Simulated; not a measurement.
Values are calculated unless marked as measured or tabulated.
The bohrium ion Bh4+, 103 electrons, occupied as [Rn] 5f14 6d2.5 7p0.5 (fractional occupations, a model configuration). Code: a radial shooting solver on a logarithmic mesh with Libxc functionals. Model: scalar-relativistic Kohn-Sham, BLYP, spin-unpolarised, spherical densities, finite nucleus; Fermi nuclear charge, rms radius 5.97 fm (estimated from 0.836 A^(1/3) + 0.57 fm).

Local quantities along the radius. ELF = 1/(1 + alpha^2) is the electron localisation function; alpha = (tau - tau_W)/tau_unif compares the Pauli kinetic energy density with that of the uniform gas. tau is taken from the large components.

```
   r/bohr * ELF (the largest magnitude, 1, reaches the edge; | marks zero)
 0.001028 |                                                      *
 0.001404 |                                                      *
 0.001934 |                                                      *
 0.002642 |                                                      *
 0.003609 |                                                      *
  0.00493 |                                                     *
  0.00679 |                                                 *
 0.009276 |                                     *
  0.01267 |                    *
  0.01731 |                   *
  0.02365 |                                 *
  0.03257 |                                        *
   0.0445 |                               *
  0.06079 |                  *
  0.08305 |                                *
   0.1144 |                                   *
   0.1562 |                 *
   0.2135 |                                 *
   0.2916 |                                  *
   0.4016 |               *
   0.5486 |                                 *
   0.7495 |                             *
    1.024 |                         *
     1.41 |                            *
    1.926 |             *
    2.632 |  *
    3.595 | *
    4.951 *
    6.764 *
```

On this mesh the ELF has minima near r = 0.015, 0.061, 0.16, 0.40 bohr, which separate the shells, and maxima near 0.033 (0.75), 0.097 (0.69), 0.25 (0.71), 0.64 (0.63), 1.4 (0.52).

Cost: the calculation behind this took 0.32 s of wall time on one thread of Intel Xeon Platinum 8259CL. The host was shared with other jobs.
